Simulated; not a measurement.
Removal energies from the darmstadtium ion Ds11+, [Hg] 5f14 6p5, by Delta-SCF beside the eigenvalue of the level emptied. Method: non-relativistic Kohn-Sham, PBE, spin-polarised, spherical densities, point nucleus; computed with a radial shooting solver on a logarithmic mesh with Libxc functionals. Open shells are filled with parallel spins first.

[
 {"removed from": "6p", "final configuration": "[Hg] 5f14 6p4", "Delta-SCF (eV)": "208.46", "-eigenvalue (eV)": "199.58"},
 {"removed from": "6s", "final configuration": "[Xe] 4f14 5d10 5f14 6s1 6p5", "Delta-SCF (eV)": "235.97", "-eigenvalue (eV)": "226.62"},
 {"removed from": "5f", "final configuration": "[Hg] 5f13 6p5", "Delta-SCF (eV)": "256.08", "-eigenvalue (eV)": "242.43"},
 {"removed from": "5d", "final configuration": "[Xe] 4f14 5d9 5f14 6s2 6p5", "Delta-SCF (eV)": "432.87", "-eigenvalue (eV)": "418.05"}
]

Time and hardware: 5 timed runs behind this took 0.28 to 0.31 s of wall time each (median 0.29 s), on one thread (processor not recorded).
